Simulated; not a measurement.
Minus the highest occupied eigenvalue as an estimate of the ionisation energy, Xe to Xe19+. The LB94 potential has the -1/r tail that LDA and GGA lack but no energy functional. Calculated with a radial shooting solver on a logarithmic mesh with Libxc functionals: Dirac Kohn-Sham, LB94 model potential, spin-unpolarised, spherical densities, finite nucleus; open shells fill j = l - 1/2 first; Fermi nuclear charge, rms radius 4.7859 fm.

| species | configuration | HOMO | -e(HOMO) (eV) | <r> (bohr) | IE, NIST (eV) | kind |
|---|---|---|---|---|---|---|
| Xe | [Xe] | 5p3/2 | 12.470 | 2.32 | 12.130 | exp. |
| Xe+ | [Kr] 4d10 5s2 5p5 | 5p3/2 | 21.694 | 2.20 | 20.975 | semi-emp. |
| Xe2+ | [Kr] 4d10 5s2 5p4 | 5p3/2 | 31.771 | 2.10 | 31.05 | semi-emp. |
| Xe3+ | [Kr] 4d10 5s2 5p3 | 5p3/2 | 42.597 | 2.01 | 42.2 | exp. |
| Xe4+ | [Kr] 4d10 5s2 5p2 | 5p1/2 | 56.148 | 1.87 | 54.1 | semi-emp. |
| Xe5+ | [Kr] 4d10 5s2 5p1 | 5p1/2 | 68.648 | 1.81 | 66.70 | exp. |
| Xe6+ | [Kr] 4d10 5s2 | 5s1/2 | 95.913 | 1.61 | 91.6 | semi-emp. |
| Xe7+ | [Kr] 4d10 5s1 | 5s1/2 | 110.72 | 1.57 | 105.98 | exp. |
| Xe8+ | [Kr] 4d10 | 4d5/2 | 179.01 | 0.860 | 179.8 | exp. |
| Xe9+ | [Kr] 4d9 | 4d5/2 | 204.02 | 0.842 | 202 | theory |
| Xe10+ | [Kr] 4d8 | 4d5/2 | 229.86 | 0.826 | 229.0 | semi-emp. |
| Xe11+ | [Kr] 4d7 | 4d5/2 | 256.50 | 0.810 | 255 | theory |
| Xe12+ | [Kr] 4d6 | 4d5/2 | 283.90 | 0.796 | 281 | theory |
| Xe13+ | [Kr] 4d5 | 4d5/2 | 312.06 | 0.782 | 314 | theory |
| Xe14+ | [Kr] 4d4 | 4d3/2 | 343.68 | 0.761 | 343 | theory |
| Xe15+ | [Kr] 4d3 | 4d3/2 | 373.52 | 0.749 | 374 | theory |
| Xe16+ | [Kr] 4d2 | 4d3/2 | 404.08 | 0.737 | 404 | theory |
| Xe17+ | [Kr] 4d1 | 4d3/2 | 435.37 | 0.725 | 434 | theory |
| Xe18+ | [Kr] | 4p3/2 | 550.85 | 0.694 | 549 | theory |
| Xe19+ | [Ar] 3d10 4s2 4p5 | 4p3/2 | 584.22 | 0.686 | 582 | theory |

Reference values: NIST Atomic Spectra Database (exp. = measured, semi-emp. = semi-empirical, theory = theoretical value adopted there). Spin polarisation and multiplet splitting are left out.

Beside tabulated values, note that spin-unpolarised runs miss the spin-polarisation part of the exchange energy of open shells.

Cost: 20 timed runs behind this took 0.1 to 3.8 s of wall time each (median 0.12 s), on one thread (processor not recorded).
